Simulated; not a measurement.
Ideal-gas functions of CH4ClFGeO, SMILES `[CH3][Ge]([OH])([F])[Cl]` at 298.15 K and 1 bar, from a frequency run at PBE0-D4/def2-TZVP.

Molar mass 159.1 g/mol, point group C1 (symmetry number 1), electronic degeneracy 1, moments of inertia 153.815, 242.0, 250.264 u Å². Harmonic wavenumbers (cm⁻¹, unscaled): 92, 136, 164, 190, 213, 238, 271, 428, 634, 710, 749, 818, 824, 930, 1273, 1446, 1448, 3078, 3176, 3181, 3889.

Use S(trans) = R[1.5 ln M + 2.5 ln T − 1.1517]; rotational temperatures θ = 24.2544 K / I; S(rot) = R[ln(√π/σ · √(T³/θAθBθC)) + 1.5]; for each mode x = 1.438777 ν̃/T, S = R[x/(eˣ − 1) − ln(1 − e⁻ˣ)] and H = RT x/(eˣ − 1); 1 cm⁻¹ = 0.0119627 kJ/mol; R = 8.31446 J/(mol·K).

Question: By hand: the entropy, in J/(mol·K).

Answer: Translation 172.1. Rotation: θ = 0.1577, 0.1002, 0.0969 K, giving 115.2. Vibration, mode by mode: 15.13, 11.96, 10.47, 9.32, 8.44, 7.61, 6.65, 3.62, 1.65, 1.23, 1.06, 0.81, 0.79, 0.52, 0.13, 0.06, 0.06, 0.00, 0.00, 0.00, 0.00, in all 79.5. Electronic 0.0. Sum 366.8 J/(mol·K).

Question: By hand: H − E and G − E in kJ/mol, counted from the electronic energy.

Answer: Zero-point energy ½ × 23888 × 0.0119627 = 142.9; thermal vibration 13.0; translation, rotation and pV give 4 RT = 9.9. H − E = 165.8 kJ/mol, and G − E = 165.8 − 298.15 × 366.8/1000 = 56.4 kJ/mol.

Vibration gives 22 % of the entropy, 27.1 J/(mol·K) of it from the modes under 150 cm⁻¹: soft modes count most, and the harmonic formula is weakest for them. The sum counts one conformer and one mirror image; others add a mixing term.

Wall-clock times of runs on this molecule (9 atoms): PBE0-D4/def2-TZVP relaxation, 38 s; PBE0-D4/def2-TZVP vibrational analysis, 75 s. They ran on one NVIDIA H100 GPU, with 2 threads of AMD EPYC 7R13. The hosts and some GPUs were shared, so the times are rough. The program was a development build.
